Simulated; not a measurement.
Gas-phase electronic energies from the program, PBE0-D4/def2-TZVP geometries. CBS: MP2 limit from def2 TZ/QZ plus the TZ coupled-cluster correction, frozen cores. This one scheme is used for every species. DFT in def2-TZVPP. Triplets are unrestricted, without spin–orbit coupling. One conformer a species, not always the lowest.

Reaction (formal loss of a carbene): `CB(S)C[SiH3]` → `[CH2]` (triplet) + `[SiH3]CBS`

CCSD(T)/CBS gives +4.99 eV.

(1) Another level gave +4.87 eV. Which?
A. PBE-D4/def2-TZVPP
B. CCSD/def2-TZVPP
C. PBE/def2-TZVPP
D. B2PLYP/def2-TZVPP

Largest T1 diagnostic among the species: 0.013.

Results:

(1) D. B2PLYP 4.87, CCSD/def2-TZVPP 4.74, PBE 4.97, PBE-D4 5.06 eV.

The D4 term adds +0.14 eV with B3LYP and +0.08 eV with PBE0; it sums over pairs of atoms, weighted by their polarisabilities, and B3LYP, whose exchange is more repulsive, gets the larger term. In def2-TZVPP, CCSD(T) changes the Hartree–Fock value by +1.46 eV (the triples alone add +0.12 eV) and MP2 changes it by +1.62 eV. From PBE to PBE0 (25 % exact exchange), in def2-TZVPP and without D4, ΔE moves by −0.07 eV.

B3LYP here is the variant with VWN-RPA as its local correlation; programs differ in this.

CCSD(T)/CBS has its own doubt, a few kJ/mol and more with outer-core shells, so smaller differences from it don't rank the levels.

Wall-clock times of runs on species here (3 to 14 atoms): PBE-D4/def2-TZVPP single point (3 runs), 0.5 to 4.2 s each; CCSD(T)/def2-TZVPP single point (3 runs), 1 s to 15 min each. They ran on 2 to 4 threads of AMD EPYC 7R13 or Arm Neoverse V1. The hosts were shared, and the program was a development build.
